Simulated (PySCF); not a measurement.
How methods differ on the ionisation energy of Rf(102+)

Rf(102+) 1s2 (1S) → Rf(103+) 1s1 (2S), as a difference of total energies. All numbers are calculated (PySCF 2.14, scalar relativity by spin-free X2C-1e, in an even-tempered Gaussian basis (16 s from 430 bohr⁻², ratio 2.2; 7 p from 650 bohr⁻², ratio 2.4; 4 d from 1900 bohr⁻², ratio 2.4; 3 f from 2900 bohr⁻², ratio 2.4; 3 g from 4400 bohr⁻², ratio 2.4)). Correlated levels: nothing frozen; virtual orbitals above 40 to 60 times the deepest correlated orbital energy dropped. The calculations carry no spin-orbit coupling.

```csv
method,ionisation energy (eV),difference from reference (eV)
UHF,174890.8,+625.8
LDA,174753.1,+488.1
PBE,174956.9,+691.9
PBE0,174940.5,+675.5
r2SCAN,174939.5,+674.5
TPSSh,174941.7,+676.7
BHandHLYP,174932.2,+667.2
MP2 (all electrons),174894.3,+629.3
SCS-MP2 (all electrons),174895.0,+630.0
```

Reference: 174265 ± 9 eV (theoretical estimate listed by NIST; NIST Atomic Spectra Database, ionization energies).

For this ion Breit and QED terms and the two-electron picture change, all absent here, outweigh the differences among the correlated methods.
